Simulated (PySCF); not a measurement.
AlF3H2S, neutral, multiplicity 1. Atoms are numbered in the order given.

```xyz
7

Al     0.6660    -0.0291     0.0000
F      1.2426     1.5271     0.0000
F      0.7418    -0.8957     1.4203
F      0.7418    -0.8957    -1.4203
S     -1.8294     0.2553     0.0000
H     -1.9615    -0.6644    -0.9869
H     -1.9615    -0.6644     0.9869
```

Coordinates come from a B3LYP-D3(BJ)/def2-SVP optimisation.

The numbers are results of PySCF with r2SCAN/def2-TZVP, not measurements.

Symmetry labels are those of the subgroup Cs that the program uses (full group Cs).

Computed valence orbital energies around the gap with their symmetry:
| orbital | symmetry | energy (eV) |
|---|---|---|
| HOMO−7 | A' | -10.65 |
| HOMO−6 | A' | -10.42 |
| HOMO−5 | A' | -9.83 |
| HOMO−4 | A" | -9.79 |
| HOMO−3 | A" | -9.60 |
| HOMO−2 | A' | -9.53 |
| HOMO−1 | A" | -9.16 |
| HOMO | A' | -8.83 |
| LUMO | A" | -1.87 |
| LUMO+1 | A' | -0.95 |
| LUMO+2 | A' | -0.14 |
| LUMO+3 | A' | 1.41 |
